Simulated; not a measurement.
Reactions of Cl$_{2}$H$_{4}$O$_{2}$Si$_{2}$ (`O[SiH](Cl)O[SiH2]Cl`).

Program: an electronic-structure code. Geometries: PBE0-D4/def2-TZVP. ΔE: electronic, gas phase. CCSD(T)/CBS adds triple-zeta CCSD(T) − MP2 to the extrapolated MP2 energy (def2 sets, frozen cores). This one scheme is used for every species, atoms too. DFT in def2-TZVPP. B3LYP here is the variant with VWN-RPA as its local correlation; programs differ in this. No spin–orbit coupling; open shells (•) take unrestricted orbitals. Spin–orbit coupling would lower the free atoms: a little for F. Bonds to Ge are less sure, by a few kJ/mol each and by 10 to 20 or more in all where they break to atoms, as the def2 sets lack core-valence functions. Scalar relativity is left out up to krypton. One conformer a species, not always the lowest.

| reaction | B3LYP-D4 (kcal/mol) | CCSD(T)/CBS(def2) (kcal/mol) |
| --- | --- | --- |
| `O[SiH](Cl)O[SiH2]Cl` + `O[SiH](Cl)[SiH2]F` → `O[Si@@H](Cl)[Si@@H](O)Cl` + `F[SiH2]O[SiH2]Cl` | 0.3 | 0.2 |
| `O[SiH](Cl)O[SiH2]Cl` + `C=C[N]([GeH3])[SiH2]Cl` → `C=CN([SiH2]Cl)[SiH2]Cl` + `O[SiH](Cl)[O][GeH3]` | 7.9 | 8.6 |
| `O[SiH](Cl)O[SiH2]Cl` + F• → `O[SiH](Cl)O[SiH]Cl`• + H–F | -41.8 | -42.1 |
| `O[SiH](Cl)O[SiH2]Cl` → `O[Si](Cl)(Cl)O[SiH3]` | 2.7 | 2.9 |
| `O[SiH](Cl)O[SiH2]Cl` + `C#CCCF` → `O[Si@@H](Cl)O[Si@H](F)Cl` + `C#CCC` | -55.5 | -57.5 |
| `O[SiH](Cl)O[SiH2]Cl` + `NCCC=O` → `O=CC[SiH](O)Cl` + `NCO[SiH2]Cl` | 32.3 | 34.5 |
| `O[SiH](Cl)O[SiH2]Cl` + `O[SiH](O)O[SiH](O)F` → `O[SiH](O)O[SiH](O)Cl` + `O[SiH](F)O[SiH2]Cl` | -0.5 | -0.2 |
| `O[SiH](Cl)O[SiH2]Cl` + `O[SiH](F)[Si](O)(O)O` → `O[SiH](Cl)[Si](O)(O)O` + `O[SiH](F)O[SiH2]Cl` | -2.8 | -2.9 |
| `O[SiH](Cl)O[SiH2]Cl` + `C[CH](C)[GeH3]` → `CC(C)[SiH2]Cl` + `O[SiH](Cl)[O][GeH3]` | 14.7 | 15.9 |
| `O[SiH](Cl)O[SiH2]Cl` + `C[SiH2]O` → `O[SiH2][SiH2]Cl` + `CO[SiH](O)Cl` | 53.2 | 55.4 |

Largest T1 diagnostic: 0.013, for `O=CC[SiH](O)Cl`.

Wall-clock times of runs on species here (2 to 14 atoms): PBE0-D4/def2-TZVPP single point (26 runs), 0.15 to 14 s each on 2 to 4 threads, plus one NVIDIA H100 GPU for 11 of the runs; PBE0-D4/def2-TZVP vibrational analysis (13 runs), 1.2 s to 12 min each on 2 to 4 threads, plus one NVIDIA H100 GPU for one of the runs. They ran on various AMD EPYC, Arm Neoverse and Intel Xeon processors (where recorded). Some hosts and some GPUs were shared, so the times are rough. The program was a development build.
